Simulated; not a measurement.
Stretching the Se1–H2 bond in H2OSe (SMILES O[SeH]) (multiplicity 1 held, fragments rigid). Energies count from the point at 1.482 Å.
Geometry at that point (charge 0, multiplicity 1):
```xyz
4

Se    -0.24233    -0.06338     0.28132
H     -1.32816    -0.38741    -0.67321
O      1.06518     0.17874    -0.96080
H      1.04608     1.11225    -1.20510
```

R- and RO- levels are restricted; in cc, def2 and unpolarised 6-31G sets they are followed outwards from rest. U- levels take the lowest unrestricted solution at each point, which mixes spins at long bonds. Levels need not reach the same state.

Frozen-core correlation. Filled d and f shells under p-block atoms count as core.

Run with an electronic-structure code (Gaussian basis) for Hartree–Fock, density functionals and correlated methods. Values without a source in brackets are computed.

### Question
One of these levels gives 2.325 eV for the energy at R = 4.741 Å. Which?
A. U-HF/cc-pVDZ
B. U-SCS-MP2/cc-pVDZ
C. R-HF/cc-pVDZ
D. R-CCSD(T)/cc-pVDZ

### Answer
A, U-HF/cc-pVDZ. The others give 7.376 (R-HF/cc-pVDZ), 3.032 (U-SCS-MP2/cc-pVDZ), 2.659 (R-CCSD(T)/cc-pVDZ). At this distance restricted CCSD(T) has broken down: its triples correction overshoots and pulls it below unrestricted CCSD(T) in the same basis, so its value is a failure of the method and not the bond's true energy.

Doubts at one or more of the structures used: a restricted determinant that unrestricted orbitals would lower (R-HF/cc-pVDZ, R-CCSD(T)/cc-pVDZ); a spin-contaminated determinant (U-HF/cc-pVDZ, U-SCS-MP2/cc-pVDZ); other coupled-cluster roots lie near (R-CCSD(T)/cc-pVDZ).

The program is a quantum-chemistry and plane-wave code.
